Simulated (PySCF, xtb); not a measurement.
C2H6BNO2, SMILES C=COB(N)O. The values are those of a single conformer.

Harmonic wavenumbers (cm⁻¹) from GFN2-xTB run with xtb 6.7.1 at its own minimum, in rising order: 87, 149, 167, 349, 364, 369, 464, 473, 529, 569, 676, 782, 829, 831, 943, 994, 1003, 1171, 1274, 1306, 1334, 1388, 1525, 1695, 3016, 3122, 3159, 3528, 3570, 3662.

What does PBE-D3(BJ)/def2-SVP run with PySCF 2.14.0 give at its own minimum? (Estimate from the structure and the level; the computed values follow.)

79, 135, 194, 293, 377, 400, 403, 531, 556, 625, 702, 786, 812, 850, 951, 964, 984, 1214, 1297, 1358, 1387, 1411, 1544, 1652, 3082, 3099, 3201, 3528, 3636, 3788. Paired by order, the mean absolute difference is 35 cm⁻¹ and the zero-point energies are 56.2 and 57.0 kcal/mol.
